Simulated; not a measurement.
**Reading a saddle point**

A first-order saddle point of C$_{2}$H$_{7}$Ga, closed shell, PBE0-D4/def2-TZVP, with one imaginary mode of 1257i cm⁻¹:

Ga1  (-0.368, -0.159, 0.133)
H2  (0.137, -1.280, -1.254)
C3  (-1.071, 0.799, -1.306)
H4  (0.032, -0.368, -1.619)
C5  (0.888, -0.252, 1.624)
H6  (-1.332, 1.857, -1.313)
H7  (-1.689, 0.213, -1.986)
H8  (0.678, -1.119, 2.251)
H9  (1.904, -0.343, 1.234)
H10  (0.821, 0.650, 2.235)
(Å)

Computed with an electronic-structure code (basis: def2-TZVPP and def2-QZVPP); correlated methods freeze the cores. Filled d shells of the heavier atoms are correlated. The def2 sets are not built for correlating such inner shells, so the correlated values are less sure here. Extrapolation: Hartree–Fock as exp(−7.88 √X), correlation as X^−2.97.

Q: Which contacts change along the imaginary mode, and what lies on either side? (A judgement: the text doesn't fix the answer.)

A: By the calculation: The step is C₂H₇Ga ([CH3][GaH][CH3]) → C₂H₅Ga ([CH2][Ga][CH3]) + H₂, with the molecules in contact on both sides. Shortening one way: H2–H4; lengthening the same way: Ga1–H2, C3–H4.
| pair | one side (Å) | saddle (Å) | other side (Å) |
| --- | --- | --- | --- |
| H2–H4 | 3.31 | 0.99 | 0.76 |
| Ga1–H2 | 1.58 | 1.85 | 2.44 |
| C3–H4 | 1.09 | 1.64 | 3.01 |

Q: Which side is lower, and how far does the saddle lie above each? (To be estimated.)

A: The calculation gives: The side with Ga1–H2, C3–H4 short is lower by 2.448 eV; the saddle lies 3.182 eV above it and 0.733 eV above the other (CCSD(T) at an estimated basis limit (MP2 extrapolated from triple and quadruple zeta, plus CCSD(T) − MP2 in triple zeta); electronic energies).

The T1 diagnostic stays at or below 0.015. The restricted Hartree–Fock reference is unstable towards an unrestricted one at one or more of these structures.

Labels in which every atom is bracketed show which atoms are joined, not bond orders.

For scale, one of the runs: CCSD(T)/def2-TZVPP, 208 basis functions, launched by `dft run in.yaml --threads 4 --pin off --events-out ev --progress --plain --max-ram 9574MiB`. Hardware: 4 CPU threads of an Arm Neoverse V2, shared host. Wall time 44 s; peak host memory 2.8 GiB.
